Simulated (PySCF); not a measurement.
Molecule: `C[CH2][GeH2][Se][GeH3]`, C2H10Ge2Se.

Atom-mapped SMILES (the numbers label the heavy atoms): `[CH3:1][CH2:2][GeH2:3][Se:4][GeH3:5]`. Hydrogens are named by the atom that carries them.

Geometry PBE0-D3(BJ)/def2-SVP throughout; GIAO in PySCF, gas phase, one conformer, non-relativistic; equivalent atoms averaged; functional PBE0.

**Question.** How do the absolute shieldings σ depend on the basis set? (ppm; last column core-seconds on 1 thread of an Arm Neoverse V1, shared host)

**Answer.** 
```csv
basis set,functions,C1,C2,Ge3,Ge5,Se4,H(Ge3),H(Ge5),H(C1),H(C2),core-s
STO-3G,74,215.6,230.2,2104.6,2164.9,3074.9,30.49,30.75,31.88,32.50,8.9
6-31G,119,189.4,190.6,1702.1,1804.6,2540.2,27.81,28.20,31.39,31.83,19
6-31G*,144,183.8,183.6,1567.3,1659.8,2468.8,26.88,27.18,30.79,30.99,24
cc-pVDZ,159,186.0,185.5,1594.0,1689.6,2438.0,26.44,26.67,30.17,30.34,28
def2-SVP,174,184.5,185.2,1534.3,1626.2,2452.3,26.48,26.68,30.29,30.47,30
pcSseg-1,207,174.7,175.0,1393.6,1508.4,2411.2,26.46,26.66,30.06,30.31,40
def2-TZVP,266,177.0,177.0,1431.5,1543.8,2424.6,26.46,26.69,30.33,30.46,62
```

**Question.** Which nucleus moves most, in ppm?

**Answer.** Ge3 (germanium bonded to C, Se, 2 H): from 1393.6 ppm with pcSseg-1 to 2104.6 ppm with STO-3G. The smallest spread is 1.82 ppm, at H(C1). Proton shifts span only some 12 ppm, so a few tenths of a ppm matter as much there as several ppm in carbon.

**Question.** Taking the largest basis, def2-TZVP (266 functions), as the yardstick, rank the others by their worst heavy-atom deviation.

**Answer.** pcSseg-1 37.8 ppm (207 functions), def2-SVP 102.8 ppm (174 functions), 6-31G* 135.8 ppm (144 functions), cc-pVDZ 162.5 ppm (159 functions), 6-31G 270.6 ppm (119 functions), STO-3G 673.1 ppm (74 functions).

Relativistic effects, spin–orbit coupling among them, are left out; they matter for Ge, Se and for the light atoms bonded to it.

A small basis that lands close on one nucleus may do so by chance; judge by the trend and by all nuclei.
